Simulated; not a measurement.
Geometry optimisation, RKS B3LYP-D4/def2-SVP.

input.yaml

```yaml
crystal:
  periodic: [false, false, false]
  atoms:
    - { symbol: C, position_ang: [0.0966, 0.7347, 0.0077] }
    - { symbol: B, position_ang: [0.0661, -0.8046, 0.1233] }
    - { symbol: F, position_ang: [0.9568, -1.4355, 1.0251] }
    - { symbol: I, position_ang: [-1.2205, -2.0256, -1.0882] }
    - { symbol: H, position_ang: [-0.7126, 1.0819, -0.7656] }
    - { symbol: H, position_ang: [-0.1981, 1.2421, 0.9798] }
    - { symbol: H, position_ang: [1.0729, 1.139, -0.3278] }
basis:
  gaussian: { orbitals: def2-SVP }
hamiltonian:
  xc: b3lyp
  dispersion: d4
relax:
  f_tol: 0.015
  max_steps: 40
```

Command:

```bash
$ dft run input.yaml --threads 1 --pin off --max-ram 2048MiB --backend cpu --events-out ev --progress --plain --runs-dir out
```

Q: Where does it end, and by what steps?

A: The run converged. After 7 steps the energy has fallen by 0.301 eV; F3 moved furthest, 0.10 Å.

```csv
step,energy less start (eV),largest force component (eV/Å),accepted
0,0.0000,2.167,yes
1,-0.2261,1.536,yes
2,-0.2878,0.484,yes
3,-0.2981,0.197,yes
4,-0.3001,0.087,yes
5,-0.3004,0.027,yes
6,-0.3005,0.018,yes
7,-0.3005,0.001,yes
```

```xyz
7
Properties=species:S:1:pos:R:3
C 0.056 0.759 -0.018
B 0.084 -0.794 0.111
F 0.922 -1.389 0.940
I -1.222 -2.098 -1.019
H -0.649 1.140 -0.767
H -0.200 1.193 0.966
H 1.071 1.122 -0.258
```

The run took 36 s on 1 thread of Arm Neoverse V1, with other jobs on the host, peak memory 0.17 GiB.
